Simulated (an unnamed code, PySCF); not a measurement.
Energy difference R1 + R2 → P1, each structure at its B3LYP-D3(BJ)/def2-TZVP stationary point, reached from a drawn start (curvature not checked).
R1: H2O (SMILES O), charge 0, multiplicity 1.
R2: H2MoO4 (SMILES [O]=[Mo](=[O])([OH])[OH]), charge 0, multiplicity 1.
P1, H4MoO5 (SMILES O.[O]=[Mo](=[O])([OH])[OH]) (charge 0, multiplicity 1, Z-matrix in Å and degrees):
```
Mo
O 1 1.6900
O 1 1.7014 2 110.22
O 1 1.8601 2 109.62 3 117.28
H 4 0.9877 1 114.44 2 -133.24
O 5 1.7975 4 155.19 1 7.21
H 6 0.9628 5 120.95 4 119.80
H 6 0.9691 7 106.42 5 113.36
O 1 1.8836 2 110.05 3 -120.73
H 9 0.9633 1 123.58 2 -12.48
```

P less R. No zero-point or thermal terms; no spin–orbit coupling. One arrangement of each flexible species, with no search for the lowest. No counterpoise correction.

Frozen-core correlation throughout. CBS: X⁻³ extrapolation of the correlation energy, Hartree–Fock from the larger set.

Run with the unnamed code; PySCF for the D3/D4 terms. No computed number here is a measurement. Elements past Kr take the def2 small-core potentials, without spin–orbit coupling.

Q: What reaction energy does PBE0-D4/def2-TZVPPD give?

A: -43 kJ/mol

Q: Estimate the reaction energy that revPBE-D3(BJ)/def2-TZVPPD returns for this input.

A: -40 kJ/mol

Q: What reaction energy does MP2/CBS(def2-TZVPPD, def2-QZVPPD) + ΔCCSD(T)/def2-TZVPPD give?

A: -40 kJ/mol
